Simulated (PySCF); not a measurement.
## Radial density of Bk(82+) (berkelium, charge +82)

UHF, [Ne] 3s2 3p3, high-spin 4S determinant. Calculation: PySCF 2.14, in an even-tempered Gaussian basis (16 s from 31 bohr⁻², ratio 2.5; 13 p from 40 bohr⁻², ratio 2.5; 4 d from 150 bohr⁻², ratio 2.7; 4 f from 230 bohr⁻², ratio 2.7); the spin-free X2C one-electron Hamiltonian (Gaussian nucleus).

```json
{"r (bohr)": "0.0153", "4πr²ρ (e/bohr)": "116.3", "4πr²(ρα − ρβ)": "6.5571"}
{"r (bohr)": "0.0257", "4πr²ρ (e/bohr)": "143.7", "4πr²(ρα − ρβ)": "11.6008"}
{"r (bohr)": "0.0432", "4πr²ρ (e/bohr)": "162.3", "4πr²(ρα − ρβ)": "5.1525"}
{"r (bohr)": "0.0727", "4πr²ρ (e/bohr)": "68.95", "4πr²(ρα − ρβ)": "4.2895"}
{"r (bohr)": "0.122", "4πr²ρ (e/bohr)": "52.59", "4πr²(ρα − ρβ)": "28.4128"}
{"r (bohr)": "0.206", "4πr²ρ (e/bohr)": "10.03", "4πr²(ρα − ρβ)": "6.3733"}
{"r (bohr)": "0.346", "4πr²ρ (e/bohr)": "0.08506", "4πr²(ρα − ρβ)": "0.0548"}
```

Densities and radii are taken from the X2C orbitals without a picture-change correction, which distorts them close to the nucleus.

Spin-orbit coupling, which splits the p, d and f shells strongly at this Z, is absent. Spin-orbit coupling is strong in this species (close to jj coupling), so the high-spin LS determinant is a model state, not a physical level.
